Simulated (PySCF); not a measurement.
C₅H₅BF₂S₂.
Geometry (PBE0-D3(BJ)/def2-SVP, Å), atoms numbered from 1 in this order:
```xyz
15
C5H5BF2S2 angstrom
C     -2.958    0.987    0.376
S     -2.499   -0.656   -0.199
C     -0.762   -0.577   -0.147
C      0.087   -1.617   -0.491
C      1.443   -1.261   -0.355
C      1.646    0.034    0.089
B      2.972    0.743    0.348
F      4.125    0.126    0.140
F      3.023    1.989    0.792
S      0.122    0.820    0.340
H     -4.056    1.011    0.382
H     -2.588    1.169    1.396
H     -2.585    1.767   -0.304
H     -0.270   -2.591   -0.825
H      2.274   -1.934   -0.575
```

Level: PBE0/pcSseg-1 in PySCF, non-relativistic, on one gas-phase PBE0-D3(BJ)/def2-SVP geometry that isn't relaxed in the solvent. The solvent is an IEF-PCM continuum (cavity from Bondi-type radii × 1.2). Specific hydrogen bonds and non-electrostatic terms are outside this model.

```json
{"run": "gas", "E − E(gas) (kcal/mol)": "0.00", "HOMO (eV)": "-6.40", "HOMO–LUMO gap (eV)": "4.85", "dipole (D)": "2.89"}
{"run": "P", "E − E(gas) (kcal/mol)": "-3.47", "HOMO (eV)": "-6.33", "HOMO–LUMO gap (eV)": "4.81", "dipole (D)": "3.37"}
{"run": "Q", "E − E(gas) (kcal/mol)": "-4.74", "HOMO (eV)": "-6.33", "HOMO–LUMO gap (eV)": "4.79", "dipole (D)": "3.52"}
```

**Question.** The runs were made in acetonitrile and chloroform. Which run belongs to which solvent?

**Answer.** P = chloroform, Q = acetonitrile. The dielectric constants are 4.711 (chloroform), 35.69 (acetonitrile), and the energy falls further as ε rises. In this model the ground state sees the solvent through ε alone.

**Question.** How constant is the ratio of the lowering to (ε − 1)/(2ε + 1)?

**Answer.** 
| solvent | (ε − 1)/(2ε + 1) | E − E(gas) (kcal/mol) | ratio (kcal/mol) | polarisation term (kcal/mol) |
| --- | --- | --- | --- | --- |
| chloroform | 0.356 | -3.47 | -9.7 | -3.74 |
| acetonitrile | 0.479 | -4.74 | -9.9 | -5.25 |

The ratio changes by +1.6 % in size from chloroform to acetonitrile. The polarisation term is half the interaction of the solute with the induced surface charges.

Timing: 3 timed runs behind this (PBE0/pcSseg-1 NMR shielding; inputs of 15 atoms) took 61 to 91 s of wall time each, on one thread of Arm Neoverse N1. The hosts were shared with other jobs, which can slow a run.
